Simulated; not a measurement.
Reactions of GaH5OSSi2, SMILES `[SiH3][Ga]1[O][SiH2][S]1`.

Computed with an electronic-structure code on PBE0-D4/def2-TZVP structures; ΔE is electronic, products minus reactants. CCSD(T)/CBS is the MP2 limit (def2-TZVPP, def2-QZVPP) plus CCSD(T) − MP2 in def2-TZVPP, frozen cores. This one scheme is used for every species. Functionals use def2-TZVPP. For Ga, Ge outer-core shells are correlated without core-valence functions, which leaves a few kJ/mol of doubt a bond. Scalar relativity is left out up to krypton. One conformer a species, not always the lowest.

| reaction | CCSD(T)/CBS(def2) (kJ/mol) |
| --- | --- |
| `[SiH3][Ga]1[O][SiH2][S]1` + `O[SiH2]F` → `F[SiH2]O[SiH3]` + `[O]1[SiH2][S][GaH]1` | -70 |
| `[SiH3][Ga]1[O][SiH2][S]1` + `[OH][GeH2][F]` → `[F][GeH2][O][SiH3]` + `[O]1[SiH2][S][GaH]1` | ? |
| `[SiH3][Ga]1[O][SiH2][S]1` + CH₃SH → `CS[SiH3]` + `[O]1[SiH2][S][GaH]1` | -23 |
| `[SiH3][Ga]1[O][SiH2][S]1` + `COB(O)S` → `COB(S)O[SiH3]` + `[O]1[SiH2][S][GaH]1` | -54 |
| `[SiH3][Ga]1[O][SiH2][S]1` + `OCS` → `[SiH3]OCS` + `[O]1[SiH2][S][GaH]1` | -55 |
| `[SiH3][Ga]1[O][SiH2][S]1` + `[OH][Ge][Cl]` → `[SiH3][O][Ge][Cl]` + `[O]1[SiH2][S][GaH]1` | ? |

Problem. Fill in the missing values. (An estimate is asked.)

Solution. The calculation gave: `[SiH3][Ga]1[O][SiH2][S]1` + `[OH][GeH2][F]` → `[F][GeH2][O][SiH3]` + `[O]1[SiH2][S][GaH]1`: -66.4 kJ/mol; `[SiH3][Ga]1[O][SiH2][S]1` + `[OH][Ge][Cl]` → `[SiH3][O][Ge][Cl]` + `[O]1[SiH2][S][GaH]1`: -63.7 kJ/mol.

Largest T1 diagnostic: 0.015, for `[SiH3][Ga]1[O][SiH2][S]1`.

Wall times of runs on species here (4 to 13 atoms): PBE0-D4/def2-TZVPP single point (14 runs), 0.35 to 5.5 s each on 2 to 4 threads, plus one NVIDIA H100 GPU for 2 of the runs; PBE0-D4/def2-TZVP vibrational analysis (12 runs), 7.5 s to 2.8 min each on 2 to 4 threads, plus one NVIDIA H100 GPU for one of the runs. They ran on various AMD EPYC, Arm Neoverse and Intel Xeon processors (where recorded). Some hosts and some GPUs were shared, so the times are rough. The program was a development build.
